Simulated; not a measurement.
Species: Mt. Configuration: [Rn] 5f14 6d7 7s1 7d1 (a chosen configuration; the ground configuration is not known). Method: scalar-relativistic Kohn-Sham, LDA (Slater exchange, Perdew-Wang correlation), spin-polarised, spherical densities, finite nucleus; open shells are filled with parallel spins first (spin-orbit coupling, left out, can overturn this in heavy ions); Fermi nuclear charge, rms radius 6.02 fm (estimated from 0.836 A^(1/3) + 0.57 fm); computed with a radial shooting solver on a logarithmic mesh with Libxc functionals. Some entries of the table are withheld. Estimate them.

| orbital | occ. | eigenvalue (eV) | <r^2> (bohr^2) | r(max) (bohr) |
|---|---|---|---|---|
| 1s up | 1 | -178347.6 | 0.0001550 | 0.005676 |
| 1s down | 1 | -178347.6 | 0.0001550 | 0.005676 |
| 2s up | 1 | -35823.16 | 0.002262 | 0.03621 |
| 2s down | 1 | -35823.06 | 0.002262 | 0.03621 |
| 2p up | 3 | -27454.49 | 0.002287 | 0.03306 |
| 2p down | 3 | -27454.41 | 0.002287 | 0.03306 |
| 3s up | 1 | -9525.721 | 0.01466 | 0.1043 |
| 3s down | 1 | -9525.672 | 0.01466 | 0.1043 |
| 3p up | 3 | -7283.417 | 0.01722 | 0.1120 |
| 3p down | 3 | -7283.367 | 0.01722 | 0.1120 |
| 3d up | 5 | -5837.704 | 0.01464 | 0.09254 |
| 3d down | 5 | -5837.634 | 0.01464 | 0.09254 |
| 4s up | 1 | -2675.692 | 0.06564 | 0.2312 |
| 4s down | 1 | -2675.607 | 0.06564 | 0.2312 |
| 4p up | 3 | -1949.086 | 0.08182 | 0.2565 |
| 4p down | 3 | -1949.003 | 0.08182 | 0.2565 |
| 4d up | 5 | -1398.902 | 0.08822 | 0.2592 |
| 4d down | 5 | -1398.807 | 0.08821 | 0.2592 |
| 4f up | 7 | -875.8484 | 0.08043 | 0.2188 |
| 4f down | 7 | -875.7590 | 0.08043 | 0.2188 |
| 5s up | 1 | -674.5505 | 0.2558 | 0.4623 |
| 5s down | 1 | -674.3741 | 0.2558 | 0.4622 |
| 5p up | 3 | -434.0387 | 0.3404 | 0.5264 |
| 5p down | 3 | -433.8657 | 0.3404 | 0.5264 |
| 5d up | 5 | -236.4951 | 0.4430 | 0.5808 |
| 5d down | 5 | -236.2965 | 0.4426 | 0.5808 |
| 6s up | 1 | -118.0879 | 1.115 | 0.9316 |
| 6s down | 1 | -117.3271 | 1.108 | 0.9303 |
| 6p up | 3 | -56.8807 | 1.784 | 1.135 |
| 5f up | 7 | -55.6128 | 0.7081 | 0.6547 |
| 6p down | 3 | -55.5387 | 1.764 | 1.131 |
| 5f down | 7 | -55.2200 | 0.7019 | 0.6543 |
| 7s up | 1 | (1) | (2) | (3) |
| 6d up | 5 | -12.0395 | 4.228 | 1.534 |
| 7s down | 0 | (4) | (5) | (6) |
| 6d down | 2 | -10.1507 | 4.327 | 1.522 |
| 7d up | 1 | -0.7849 | 112.5 | 8.761 |
| 7d down | 0 | -0.4961 | 144.9 | 9.764 |

Answer. 
(1) 7s up eigenvalue (eV): -13.6433
(2) 7s up <r^2> (bohr^2): 7.249
(3) 7s up r(max) (bohr): 2.221
(4) 7s down eigenvalue (eV): -11.8551
(5) 7s down <r^2> (bohr^2): 7.627
(6) 7s down r(max) (bohr): 2.238

The run behind this needed 0.49 s of wall time on one thread of Arm Neoverse N1. The host was shared with other jobs, which can slow a run.
